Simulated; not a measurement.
Values are calculated unless marked as measured or tabulated.
No3+, 99 electrons, occupied as [Rn] 5f12 7p1 (not the ground configuration).

Code: a radial shooting solver on a logarithmic mesh with Libxc functionals. Model: scalar-relativistic Kohn-Sham, BLYP, spin-unpolarised, spherical densities, finite nucleus; Fermi nuclear charge, rms radius 5.9 fm (estimated from 0.836 A^(1/3) + 0.57 fm).

Energy parts (Ry):
part                        energy
total                  -73080.9566
kinetic                 90314.7565
electron-nucleus      -188765.3604
Hartree                 26512.2598
exchange-correlation    -1142.6124

Orbitals (lengths in bohr, moments of r in powers of bohr; <r^-3> diverges for s and p1/2; r(max) is where P^2 peaks; r(90%) holds 90 % of the orbital's charge):
| orbital | occ. | eigenvalue (Ry) | r(max) | <r> | <r^-3> | r(90%) |
|---|---|---|---|---|---|---|
| 1s | 2 | -11024.13 | 0.006633 | 0.01161 | - | 0.0218 |
| 2s | 2 | -2150.368 | 0.04084 | 0.04870 | - | 0.0765 |
| 2p | 6 | -1712.585 | 0.03612 | 0.04691 | 74730 | 0.0770 |
| 3s | 2 | -562.2822 | 0.1166 | 0.1261 | - | 0.186 |
| 3p | 6 | -443.5214 | 0.1221 | 0.1329 | 18890 | 0.199 |
| 3d | 10 | -356.5206 | 0.1004 | 0.1216 | 1886 | 0.188 |
| 4s | 2 | -153.5029 | 0.2584 | 0.2703 | - | 0.386 |
| 4p | 6 | -114.8849 | 0.2815 | 0.2959 | 5242 | 0.426 |
| 4d | 10 | -81.73048 | 0.2839 | 0.3056 | 486.3 | 0.450 |
| 4f | 14 | -48.63585 | 0.2420 | 0.2945 | 112.8 | 0.451 |
| 5s | 2 | -37.80527 | 0.5234 | 0.5451 | - | 0.767 |
| 5p | 6 | -25.31982 | 0.5881 | 0.6202 | 1382 | 0.880 |
| 5d | 10 | -13.82792 | 0.6534 | 0.7128 | 108.7 | 1.03 |
| 6s | 2 | -7.48814 | 1.085 | 1.179 | - | 1.67 |
| 6p | 6 | -4.49391 | 1.315 | 1.471 | 225.5 | 2.11 |
| 5f | 12 | -3.33210 | 0.7753 | 0.9769 | 14.51 | 1.53 |
| 7p | 1 | -1.47108 | 3.225 | 3.482 | 38.50 | 4.91 |

The highest occupied level is 7p at -20.015 eV. The electron density at the nucleus is 1.637e+07 e/bohr^3 (large components only). Summed over all electrons, <r^2> = 57.43 bohr^2, which gives a Langevin (diamagnetic) susceptibility term of -45.5 x 10^-6 cm^3/mol.

Timing: the run behind this took 0.14 s of wall time on one thread (processor not recorded).
